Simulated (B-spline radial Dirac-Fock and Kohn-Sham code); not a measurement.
Compton profile of U¹⁹⁺

System: the U¹⁹⁺ ion in the configuration [Xe] 4f14 5d5.

Level of theory: the impulse approximation on Dirac-Fock orbitals of the configuration average with a finite nucleus; an atomic code on a B-spline grid. pz is in atomic units of momentum; subshell profiles are per electron, for a selection of subshells; open shells are spread over both j values by their weights.

| pz | J total | J 3s1/2 | J 3p1/2 | J 5s1/2 | J 5d5/2 |
| --- | --- | --- | --- | --- | --- |
| 0 | 4.697 | 0.0584 | 0.0340 | 0.224 | 0.129 |
| 0.3 | 4.684 | 0.0583 | 0.0340 | 0.218 | 0.129 |
| 0.4 | 4.673 | 0.0582 | 0.0340 | 0.214 | 0.129 |
| 0.5 | 4.660 | 0.0581 | 0.0340 | 0.209 | 0.129 |
| 0.6 | 4.644 | 0.0580 | 0.0340 | 0.202 | 0.129 |
| 0.8 | 4.601 | 0.0577 | 0.0340 | 0.187 | 0.129 |
| 1 | 4.545 | 0.0574 | 0.0340 | 0.169 | 0.129 |
| 1.2 | 4.474 | 0.0570 | 0.0340 | 0.150 | 0.128 |
| 1.4 | 4.389 | 0.0565 | 0.0340 | 0.130 | 0.127 |
| 1.6 | 4.289 | 0.0559 | 0.0340 | 0.111 | 0.126 |
| 1.8 | 4.176 | 0.0553 | 0.0340 | 0.0930 | 0.123 |
| 2 | 4.051 | 0.0546 | 0.0339 | 0.0769 | 0.119 |
| 2.5 | 3.703 | 0.0526 | 0.0339 | 0.0472 | 0.104 |
| 3 | 3.343 | 0.0502 | 0.0338 | 0.0320 | 0.0835 |
| 4 | 2.741 | 0.0448 | 0.0335 | 0.0262 | 0.0402 |
| 5 | 2.343 | 0.0386 | 0.0329 | 0.0242 | 0.0154 |
| 7 | 1.766 | 0.0263 | 0.0305 | 0.00937 | 0.00724 |
| 10 | 1.077 | 0.0126 | 0.0241 | 0.00334 | 0.00443 |
| 15 | 0.5360 | 0.00484 | 0.0117 | 0.00155 | 0.000649 |
| 20 | 0.3068 | 0.00446 | 0.00418 | 0.000364 | 0.000508 |
| 30 | 0.1236 | 0.00232 | 0.00125 | 0.000242 | 0.000225 |
| 40 | 0.05955 | 0.000592 | 0.00117 | 6.69e-05 | 5.92e-05 |
| 60 | 0.01961 | 0.000140 | 0.000510 | 9.80e-06 | 4.45e-06 |
| 100 | 0.004637 | 8.51e-05 | 6.89e-05 | 6.18e-06 | < 1e-6 |

J(0) = 4.697. The 5p3/2 subshell gives the largest part, 13 %.

Mean momentum ⟨p⟩ by subshell (a.u.): 1s1/2 111, 2s1/2 39.6, 2p1/2 51.3, 2p3/2 41.3, 3s1/2 19.6, 3p1/2 23.3, 3p3/2 20.3, 3d3/2 24.5, 3d5/2 23.5, 4s1/2 10.5, 4p1/2 11.8, 4p3/2 10.6, 4d3/2 11.9, 4d5/2 11.5, 4f5/2 12.6, 4f7/2 12.5, 5s1/2 5.48, 5p1/2 5.95, 5p3/2 5.46, 5d3/2 5.79, 5d5/2 5.65.

Values without a named source are computed, but for edge energies of neutral atoms, which are taken from tables.
